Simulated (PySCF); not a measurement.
Ranking problems on computed properties.

Each SMILES stands for a single optimised conformer of the isolated species, non-relativistic unless stated. Electronic properties by PySCF.

Dipoles, sizes and rotational constants follow the conformer. The torsions of the flexible species, by atom-mapped SMILES:
- `[CH3:1][CH2:2][P@@:3]([CH3:4])(=[S:5])[N:6]([SiH3:7])[SiH3:8]`: C1–C2–P3–C4 -179°, C2–P3–N6–Si7 -131°
- `[CH3:1][CH2:2][S:3][C@@H:4]1[CH2:5][Si@H:6]1[C:7](=[O:8])[OH:9]`: C1–C2–S3–C4 69°, C2–S3–C4–C5 145°, C5–Si6–C7–O8 -151°, H–O9–C7–Si6 -179°
- `[CH3:1][SiH:2]([CH3:3])[P:4]1[CH:5]=[CH:6][CH2:7][CH:8]=[CH:9]1`: C1–Si2–P4–C5 173°
- `[CH3:1][NH:2][C:3](=[O:4])/[CH:5]=[CH:6]\[O:7][CH:8]([CH3:9])[CH3:10]`: C1–N2–C3–O4 0°, N2–C3–C5–C6 -2°, C5–C6–O7–C8 -172°, C6–O7–C8–C9 -160°
- `[CH:1]#[C:2]/[P:3]=[CH:4]/[Si:5]([CH3:6])([CH3:7])[CH3:8]`: P3–C4–Si5–C6 180°
- `[CH2:1]=[CH:2][C:3]1=[C:4]([CH3:5])[P:6]1[CH2:7][SiH3:8]`: C1–C2–C3–C4 176°, C4–P6–C7–Si8 77°
- `[CH:1]#[C:2][P:3]([CH:4]1[CH2:5][CH2:6]1)[SiH:7]([CH3:8])[CH3:9]`: C2–P3–C4–C5 -30°, C2–P3–Si7–C8 -177°
- `[O:1]=[P@@:2]([O-:3])([OH:4])[c:5]1[cH:6][cH:7][c:8]([F:9])[cH:10][cH:11]1`: O1–P2–C5–C6 -115°, H–O4–P2–O1 -150°

The conformers of `C=C1[C@@H](O)[C@H]([SiH3])C[S@]1=O`, `C=C1[Si@@H](O)[C@H](C)C[S@]1=O`, `C=C[C@@H]1C[SiH2]N[SiH2]1` and `CCCO[C@@H]1CCNC1=O` aren't listed.

(1) Rank by HOMO energy, lowest first (PBE0/pcSseg-1 at GFN2-xTB geometries).
A. `C=C[C@@H]1C[SiH2]N[SiH2]1`
B. `CC[P@@](C)(=S)N([SiH3])[SiH3]`
C. `C=C1[C@@H](O)[C@H]([SiH3])C[S@]1=O`
D. `C[SiH](C)P1C=CCC=C1`
E. `O=[S@@]1C[C@@H](C)[Si@H](O)C1=C`
F. `CCS[C@@H]1C[Si@H]1C(=O)O`

(2) Rank by dipole moment, highest first (PBE0/pcSseg-1 at GFN2-xTB geometries).
A. `C#C/P=C/[Si](C)(C)C`
B. `C=CC1=C(C)P1C[SiH3]`
C. `CCS[C@@H]1C[Si@H]1C(=O)O`
D. `CC[P@@](C)(=S)N([SiH3])[SiH3]`
E. `C[SiH](C)P1C=CCC=C1`
F. `CNC(=O)/C=C\OC(C)C`

(3) By how much do the two ends of that ranking differ?

(4) Rank by HOMO–LUMO gap, highest first (PBE0/pcSseg-1 at GFN2-xTB geometries).
A. `CCCO[C@@H]1CCNC1=O`
B. `C=C1[Si@@H](O)[C@H](C)C[S@]1=O`
C. `C#CP(C1CC1)[SiH](C)C`
D. `CCS[C@@H]1C[Si@H]1C(=O)O`
E. `C#C/P=C/[Si](C)(C)C`
F. `CC[P@@](C)(=S)N([SiH3])[SiH3]`

(5) Give the two extremes of that set in kcal/mol.

(6) Rank by smallest rotational constant, highest first (GFN2-xTB).
A. `C=CC1=C(C)P1C[SiH3]`
B. `CCS[C@@H]1C[Si@H]1C(=O)O`
C. `O=[P@@]([O-])(O)c1ccc(F)cc1`
D. `C#C/P=C/[Si](C)(C)C`

(7) Give the two extremes of that set in cm⁻¹.

Answers

(1) A (-7.02 eV), E (-6.87 eV), C (-6.72 eV), B (-6.52 eV), F (-6.26 eV), D (-5.94 eV).

(2) F (6.33 D), D (3.98 D), B (1.78 D), E (1.63 D), C (1.37 D), A (1.19 D).

(3) By 5.14 D, between `CNC(=O)/C=C\OC(C)C` and `C#C/P=C/[Si](C)(C)C`.

(4) A (7.33 eV), F (6.45 eV), C (6.32 eV), B (5.81 eV), D (5.14 eV), E (4.90 eV).

(5) `C#C/P=C/[Si](C)(C)C`: 113 kcal/mol; `CCCO[C@@H]1CCNC1=O`: 169 kcal/mol.

(6) A (0.697 GHz), D (0.642 GHz), B (0.562 GHz), C (0.485 GHz).

(7) `O=[P@@]([O-])(O)c1ccc(F)cc1`: 0.0162 cm⁻¹; `C=CC1=C(C)P1C[SiH3]`: 0.0233 cm⁻¹.

Run times: 12 timed runs behind this (PBE0/pcSseg-1 NMR shielding; inputs of 16 to 23 atoms) needed 41 s to 2.8 min of wall time each (median 76 s), on one thread of various Arm Neoverse and Intel Xeon processors (where recorded). Some hosts were shared with other jobs, which can slow a run.
